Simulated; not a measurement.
Two isomers of CH7NSSi2: A = `N=C([SiH3])S[SiH3]`, B = `N[SiH]1[SiH2]CS1`.

Computed with an electronic-structure code on PBE0-D4/def2-TZVP structures; ΔE is electronic, products minus reactants. CBS: MP2 limit from def2 TZ/QZ plus the TZ coupled-cluster correction, frozen cores. Functionals use def2-TZVPP. Each species was taken in one conformer, which may not be the lowest.

A:

Z-matrix (Å, degrees):
```
Si
C 1 1.894
H 1 1.485 2 108.9
H 1 1.487 2 109.0 3 -118.2
H 1 1.479 2 108.5 3 121.3
S 2 1.794 1 122.0 3 65.1
N 2 1.265 1 117.1 3 -110.9
Si 6 2.145 2 107.1 1 18.8
H 7 1.023 2 113.3 1 178.5
H 8 1.483 6 112.1 2 65.9
H 8 1.484 6 111.6 2 -57.6
H 8 1.483 6 102.7 2 -175.8
```

B:

```xyz
12

N    -1.7945    1.0266   -1.2978
Si   -0.8672   -0.2263   -0.6101
Si    1.4048    0.0050   -0.1805
C     0.9648   -0.6679    1.5407
S    -0.8480   -0.3715    1.5563
H    -2.6582    0.8403   -1.7779
H    -1.7155    1.9839   -0.9989
H    -1.3641   -1.4602   -1.2776
H     1.7856    1.4421   -0.0732
H     2.4971   -0.7070   -0.9064
H     1.1697   -1.7330    1.6540
H     1.4255   -0.1320    2.3715
```

Question: Which is lower in electronic energy at CCSD(T)/CBS, and by how much? (An estimate is asked.)

Answer: Computed: B, by 179.2 kJ/mol.

Question: Give E(B) − E(A) in kJ/mol with CCSD/def2-TZVPP, PBE0-D4, CCSD(T)/def2-TZVPP, B2PLYP, ωB97M-V, HF/def2-TZVPP, r2SCAN-D4. (Best estimate.)

Answer: The calculation gave: CCSD/def2-TZVPP -173.0, PBE0-D4 -191.6, CCSD(T)/def2-TZVPP -169.3, B2PLYP -166.7, ωB97M-V -178.8, HF/def2-TZVPP -159.5, r2SCAN-D4 -175.5. None reverses the order clearly.

Largest T1 diagnostic: 0.014.

From PBE to PBE0 (25 % exact exchange), in def2-TZVPP and without D4, E(B) − E(A) moves by −17.8 kJ/mol. In def2-TZVPP, CCSD(T) changes the Hartree–Fock value by −9.8 kJ/mol (the triples alone add +3.7 kJ/mol) and MP2 changes it by −22.0 kJ/mol.

Wall-clock times of runs on species here (12 atoms): PBE0-D4/def2-TZVPP single point (2 runs), 3.7 to 4.7 s each; r2SCAN-D4/def2-TZVPP single point (2 runs), 5.5 to 7 s each; wB97M-V/def2-TZVPP single point (2 runs), 14 to 17 s each; PBE0-D4/def2-TZVP relaxation (2 runs), 32 to 54 s each; CCSD(T)/def2-TZVPP single point (2 runs), 3.1 to 4.1 min each. They ran on 4 threads of Arm Neoverse V1 or Arm Neoverse V2. The hosts were shared, so the times are rough. The program was a development build.
